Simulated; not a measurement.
One change: `BCC(F)Br` becomes `FCC(F)Br`.

PBE0-D4/def2-TZVP geometries, multiplicity 1. Each molecule was computed in one conformer, which needn't be the lowest.

Scalar relativity is left out up to krypton.

```
                                        property  `BCC(F)Br`
              HOMO energy (PBE0/def2-TZVPP) / eV       -8.13
           LUMO energy (ωB97M-V/def2-TZVPP) / eV        0.14
             HOMO energy (B3LYP/def2-TZVPP) / eV       -7.88
             HOMO–LUMO gap (PBE/def2-TZVPP) / eV        3.95
size of the dipole moment (B3LYP/def2-TZVPP) / D        2.06
           HOMO–LUMO gap (B3LYP/def2-TZVPP) / eV        5.82
```

Problem. What does the change do to each property? (An estimate is asked.)

Solution. Computed: 
| property | `FCC(F)Br` | shift |
| --- | --- | --- |
| HOMO energy (PBE0/def2-TZVPP) / eV | -8.40 | -0.27 |
| LUMO energy (ωB97M-V/def2-TZVPP) / eV | 1.82 | 1.68 |
| HOMO energy (B3LYP/def2-TZVPP) / eV | -8.15 | -0.27 |
| HOMO–LUMO gap (PBE/def2-TZVPP) / eV | 5.75 | 1.80 |
| size of the dipole moment (B3LYP/def2-TZVPP) / D | 1.45 | -0.61 |
| HOMO–LUMO gap (B3LYP/def2-TZVPP) / eV | 7.57 | 1.75 |

With PBE0 the HOMO falls by 0.27 eV and the LUMO rises by 1.53 eV, so the gap widens by about 1.80 eV. PBE moves the HOMO by -0.24 eV and ωB97M-V by -0.28 eV. Dipoles are sizes alone; their direction can turn.

B3LYP here is the variant with VWN-RPA as its local correlation; programs differ in this.

Spin–orbit coupling is left out; it splits and shifts lone-pair levels of the heavy atoms by tenths of an eV.

Positive LUMOs are unbound, so they and the gaps depend on the basis.

Wall times of runs on species here (8 to 10 atoms): PBE0-D4/def2-TZVPP single point (2 runs), 2 to 2.7 s each; wB97M-V/def2-TZVPP single point (2 runs), 6.5 to 11 s each; PBE0-D4/def2-TZVP relaxation (2 runs), 22 to 47 s each. They ran on 4 threads of AMD EPYC 7B13 or Arm Neoverse V2. The hosts were shared with other jobs. The program was a development build.
